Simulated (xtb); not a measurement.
xtb input (GFN2-xTB):

```bash
xtb mol.xyz --gfn 2 --sp --chrg 0 --uhf 0
```
mol.xyz:
```
21

C     -1.31753073    -0.32771915     1.26374725
C     -0.71150270    -0.33924838    -0.14471000
C     -1.03861339     0.97669029    -0.85773641
C     -1.30574657    -1.50877475    -0.93769083
C      0.82475514    -0.53925964    -0.07753301
C      1.57711432     0.49650175     0.69767062
C      2.45644224     1.34435226     0.17897676
H     -1.06076117    -1.23848432     1.81041309
H     -0.96846053     0.52651881     1.84553415
H     -2.40660361    -0.26631635     1.21015942
H     -2.11943577     1.11597146    -0.93090316
H     -0.62075403     1.83110797    -0.32411697
H     -0.62963412     0.98410330    -1.87091331
H     -2.38948788    -1.40690296    -1.02739392
H     -1.09751038    -2.46259472    -0.44723040
H     -0.88830482    -1.55129795    -1.94633611
H      1.01272140    -1.52265989     0.36879521
H      1.21395547    -0.57662264    -1.09902698
H      1.37835108     0.54158503     1.76463200
H      2.97460036     2.07272475     0.78971196
H      2.69181408     1.33761323    -0.87967152
```

End of the output:

```
         :::::::::::::::::::::::::::::::::::::::::::::::::::::
         ::                     SUMMARY                     ::
         :::::::::::::::::::::::::::::::::::::::::::::::::::::
         :: total energy             -22.104029179190 Eh    ::
         :: gradient norm              0.015242995169 Eh/a0 ::
         :: HOMO-LUMO gap              5.256370880493 eV    ::
         ::.................................................::
         :: SCC energy               -22.457232341086 Eh    ::
         :: -> isotropic ES            0.004655044361 Eh    ::
         :: -> anisotropic ES          0.007329931890 Eh    ::
         :: -> anisotropic XC          0.015926674698 Eh    ::
         :: -> dispersion             -0.014055493913 Eh    ::
         :: repulsion energy           0.353203161896 Eh    ::
         :: add. restraining           0.000000000000 Eh    ::
         :: total charge              -0.000000000000 e     ::
         :::::::::::::::::::::::::::::::::::::::::::::::::::::

           -------------------------------------------------
          |                Property Printout                |
           -------------------------------------------------

    * Orbital Energies and Occupations

         #    Occupation            Energy/Eh            Energy/eV
      -------------------------------------------------------------
         1        2.0000           -0.6286268             -17.1058
       ...           ...                  ...                  ...
         9        2.0000           -0.5031861             -13.6924
        10        2.0000           -0.4967946             -13.5185
        11        2.0000           -0.4854412             -13.2095
        12        2.0000           -0.4708078             -12.8113
        13        2.0000           -0.4618542             -12.5677
        14        2.0000           -0.4536375             -12.3441
        15        2.0000           -0.4474651             -12.1761
        16        2.0000           -0.4443876             -12.0924
        17        2.0000           -0.4344665             -11.8224
        18        2.0000           -0.4317787             -11.7493
        19        2.0000           -0.4227165             -11.5027
        20        2.0000           -0.4161019             -11.3227
        21        2.0000           -0.3919265             -10.6649 (HOMO)
        22                         -0.1987584              -5.4085 (LUMO)
        23                          0.0719681               1.9584
        24                          0.0849098               2.3105
        25                          0.0882589               2.4016
        26                          0.0965731               2.6279
        27                          0.1280872               3.4854
        28                          0.1518389               4.1317
        29                          0.1586536               4.3172
        30                          0.1875714               5.1041
        31                          0.2024488               5.5089
        32                          0.2051634               5.5828
       ...                                ...                  ...
        42                          0.6056756              16.4813
      -------------------------------------------------------------
                  HL-Gap            0.1931681 Eh            5.2564 eV
             Fermi-level           -0.2953424 Eh           -8.0367 eV

     #   Z          covCN         q      C6AA      α(0)
     1   6 C        3.757    -0.106    22.573     6.774
     2   6 C        3.897     0.033    19.963     6.351
     3   6 C        3.757    -0.106    22.581     6.775
     4   6 C        3.759    -0.107    22.599     6.777
     5   6 C        3.810    -0.066    21.757     6.639
     6   6 C        2.884    -0.024    28.601     8.768
     7   6 C        2.835    -0.095    30.373     9.031
     8   1 H        0.924     0.033     2.551     2.498
     9   1 H        0.924     0.036     2.506     2.476
    10   1 H        0.924     0.033     2.547     2.496
    11   1 H        0.924     0.034     2.535     2.490
    12   1 H        0.924     0.035     2.514     2.479
    13   1 H        0.924     0.033     2.538     2.491
    14   1 H        0.924     0.035     2.517     2.481
    15   1 H        0.924     0.032     2.554     2.499
    16   1 H        0.924     0.033     2.549     2.497
    17   1 H        0.924     0.038     2.470     2.458
    18   1 H        0.924     0.037     2.484     2.465
    19   1 H        0.925     0.029     2.594     2.519
    20   1 H        0.925     0.030     2.589     2.516
    21   1 H        0.925     0.032     2.554     2.499

 Mol. C6AA /au·bohr⁶  :       3187.036945
 Mol. C8AA /au·bohr⁸  :      68270.714465
 Mol. α(0) /au        :         85.978959

Wiberg/Mayer (AO) data.
largest (>0.10) Wiberg bond orders for each atom

 ---------------------------------------------------------------------------
     #   Z sym  total        # sym  WBO       # sym  WBO       # sym  WBO
 ---------------------------------------------------------------------------
     1   6 C    3.996 --     2 C    0.999     8 H    0.986    10 H    0.986
                             9 H    0.984
     2   6 C    3.991 --     3 C    1.000     1 C    0.999     4 C    0.998
                             5 C    0.965
     3   6 C    3.996 --     2 C    1.000    13 H    0.986    11 H    0.986
                            12 H    0.985
     4   6 C    3.996 --     2 C    0.998    15 H    0.986    16 H    0.986
                            14 H    0.985
     5   6 C    3.996 --     6 C    1.030    18 H    0.974     2 C    0.965
                            17 H    0.961
     6   6 C    3.991 --     7 C    1.974     5 C    1.030    19 H    0.966
     7   6 C    3.990 --     6 C    1.974    20 H    0.978    21 H    0.976
     8   1 H    0.999 --     1 C    0.986
     9   1 H    0.999 --     1 C    0.984
    10   1 H    0.999 --     1 C    0.986
    11   1 H    0.999 --     3 C    0.986
    12   1 H    0.999 --     3 C    0.985
    13   1 H    0.999 --     3 C    0.986
    14   1 H    0.998 --     4 C    0.985
    15   1 H    0.999 --     4 C    0.986
    16   1 H    0.999 --     4 C    0.986
    17   1 H    0.999 --     5 C    0.961
    18   1 H    0.999 --     5 C    0.974
    19   1 H    0.999 --     6 C    0.966
    20   1 H    0.999 --     7 C    0.978
Note: The following floating-point exceptions are signalling: IEEE_UNDERFLOW_FLAG IEEE_DENORMAL
normal termination of xtb
    21   1 H    0.999 --     7 C    0.976
 ---------------------------------------------------------------------------

Topologies differ in total number of bonds
Writing topology from bond orders to xtbtopo.mol

molecular dipole:
                 x           y           z       tot (Debye)
 q only:       -0.130      -0.106      -0.019
   full:       -0.134      -0.118      -0.013       0.457
molecular quadrupole (traceless):
                xx          xy          yy          xz          yz          zz
 q only:       -0.621      -0.278       0.101      -0.168       0.045       0.521
  q+dip:       -1.099       0.719      -0.258      -0.660       0.031       1.357
   full:       -0.859       0.041      -0.074      -0.344       0.060       0.933

           -------------------------------------------------
          | TOTAL ENERGY              -22.104029179190 Eh   |
          | GRADIENT NORM               0.015242995169 Eh/α |
          | HOMO-LUMO GAP               5.256370880493 eV   |
           -------------------------------------------------

------------------------------------------------------------------------
------------------------------------------------------------------------
 total:
 SCF:
```
